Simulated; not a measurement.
`C[O][Mg][CH3]` + `O[SiH3]` → `C[O][Mg][O][SiH3]` + CH₄  (ligand exchange at a Mg–C bond)

Calculated with an electronic-structure code (gas phase, PBE0-D4/def2-TZVP geometries, no zero-point term in ΔE). CCSD(T)/CBS is the MP2 limit (def2-TZVPP, def2-QZVPP) plus CCSD(T) − MP2 in def2-TZVPP, frozen cores. This one scheme is used for every species. Functionals use def2-TZVPP. For Mg outer-core shells are correlated without core-valence functions, which leaves a few kJ/mol of doubt a bond. Each species was taken in one conformer, which may not be the lowest.

`C[O][Mg][CH3]`:

```xyz
10

C    -0.511    1.243    2.150
O    -0.232    0.570    0.984
Mg    0.123   -0.297   -0.515
C     0.539   -1.314   -2.272
H    -1.196    2.087    1.982
H    -0.983    0.590    2.898
H     0.399    1.656    2.612
H    -0.046   -0.924   -3.110
H     0.311   -2.380   -2.183
H     1.595   -1.230   -2.546
```

`O[SiH3]`:

Z-matrix (Å, degrees):
```
Si
O 1 1.648
H 1 1.489 2 111.7
H 1 1.489 2 111.7 3 120.9
H 1 1.481 2 105.9 3 -119.6
H 2 0.957 1 117.9 3 -60.5
```

`C[O][Mg][O][SiH3]`:

Cartesian coordinates in Å:
```
C -3.267 -0.086 0.048
O -1.890 -0.052 0.029
Mg -0.139 -0.001 0.001
O 1.648 0.049 -0.026
Si 3.259 0.086 -0.048
H -3.655 -0.237 1.065
H -3.702 0.849 -0.330
H -3.661 -0.902 -0.574
H 3.815 -0.958 -0.959
H 3.766 1.409 -0.518
H 3.827 -0.156 1.311
```

CH₄:

Cartesian coordinates in Å:
```
C 0.000 0.000 0.000
H -0.037 1.066 -0.224
H 0.975 -0.250 0.417
H -0.160 -0.569 -0.915
H -0.778 -0.247 0.722
```

| level | ΔE (kJ/mol) |
| --- | --- |
| r2SCAN-D4 | -172.6 |
| r2SCAN0-D4 | -173.6 |
| ωB97M-V | -164.6 |
| CCSD/def2-TZVPP | -172.9 |

Problem. What does CCSD(T)/CBS give? (An estimate is asked.)

Solution. Computed: -172.2 kJ/mol. The listed levels differ from it by -0.4, -1.4, 7.6, -0.7 kJ/mol.

Largest T1 diagnostic among the species: 0.011.

At CCSD(T), def2-SVP lies −20.2 kJ/mol from the extrapolated value and def2-TZVPP +2.0 kJ/mol. From BLYP to BHLYP (50 % exact exchange), in def2-TZVPP and without D4, ΔE moves by −12.6 kJ/mol.

CCSD(T)/CBS has its own doubt, a few kJ/mol and more with outer-core shells, so smaller differences from it don't rank the levels.

Wall-clock times of runs on species here (5 to 11 atoms): PBE0-D4/def2-TZVPP single point (4 runs), 0.25 to 3.2 s each on 2 to 4 threads; r2SCAN-D4/def2-TZVPP single point (4 runs), 0.6 to 5.5 s each on 2 to 4 threads; CCSD(T)/def2-QZVPP single point, 4.8 s on 2 threads; wB97M-V/def2-TZVPP single point (4 runs), 0.9 to 14 s each on 2 to 4 threads; MP2/def2-QZVPP single point (3 runs), 4.3 to 23 s each on 2 to 4 threads; CCSD(T)/def2-TZVPP single point (4 runs), 0.55 s to 4 min each on 2 to 4 threads. The processor was Arm Neoverse V1 (where recorded). Some hosts were shared with other jobs. The program was a development build.
